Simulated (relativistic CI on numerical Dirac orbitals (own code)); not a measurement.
# Hyperfine structure of Pa III, mass number 231

Method of calculation: Dirac-Coulomb-Breit CI, KLI orbitals optimised for each configuration, model QED, valence Slater integrals scaled by 0.85, P86 correlation energy added to each configuration (own radial code, finite nucleus).

Configuration list (outside the closed core [Rn]): 5f2 6d, 5f 6d2, 5f3, 6d3, 5f 7s2, 5f2 7p, 6d2 7s, 5f 6d 7p, 6d 7s2, 5f2 6f, 5f 7s 7p, 5f2 7d, 5f 6d 5g, 5f2 8s, 5f 6d 7d, 6d2 7p. Levels of other configurations are missing.

Nuclear spin I = 3/2, μ = 1.99 μN, Q = -1.72 b (tables of Stone and Pyykkö). The electronic factors are computed for point nuclear moments, without core polarisation; leaving it out makes A of s and p electrons in near-neutral atoms 20 to 40 % too small, and it can dominate for d and f shells.

```json
{"Level": "5f2 6d 4K_11/2", "E (eV)": "0.0000", "A (MHz)": "873.6", "B (MHz)": "-1990"}
{"Level": "5f2 6d 4G_5/2", "E (eV)": "0.3353", "A (MHz)": "881", "B (MHz)": "155"}
{"Level": "5f2 6d 4K_13/2", "E (eV)": "0.4852", "A (MHz)": "665", "B (MHz)": "-2090"}
{"Level": "5f2 6d 4H_7/2", "E (eV)": "0.5212", "A (MHz)": "847.9", "B (MHz)": "-706"}
{"Level": "5f2 6d 4G_7/2", "E (eV)": "0.6656", "A (MHz)": "663.4", "B (MHz)": "439"}
{"Level": "5f2 6d 4I_11/2", "E (eV)": "0.7854", "A (MHz)": "639.9", "B (MHz)": "-694"}
{"Level": "5f2 6d 4H_9/2", "E (eV)": "0.8783", "A (MHz)": "590.1", "B (MHz)": "-687"}
{"Level": "5f 6d2 4H°_7/2", "E (eV)": "0.9000", "A (MHz)": "982.6", "B (MHz)": "-550"}
```

Levels with J = 0, under 50 % of one LS term, or S terms without an open s electron are left out. Small factors come from cancelling terms and can be off by tens of per cent or more.

Correlation outside the listed configurations is missing or only estimated: errors of thousands of cm⁻¹ between configurations and terms are usual at this charge. Rates and lifetimes follow the computed energies and can be off by large factors. The fine structure of a lone outer electron comes out too small, for d and f at times inverted, and misplaced configurations move strength between like terms.

Question: Give the hyperfine levels of 5f2 6d 4K_11/2 relative to its centre of gravity.

Answer: With K = F(F + 1) − I(I + 1) − J(J + 1), E = AK/2 + B[¾K(K + 1) − I(I + 1)J(J + 1)]/[2I(2I − 1)J(2J − 1)]: F = 4: -9341, F = 5: -3707, F = 6: 1861, F = 7: 6710 MHz.

LS names give the leading component of a level, which can be under half, so a name can repeat, a term be missing and a line seem to break the LS rules.

Run time: the calculation behind this took 2.8 s of wall time on one thread (processor not recorded).
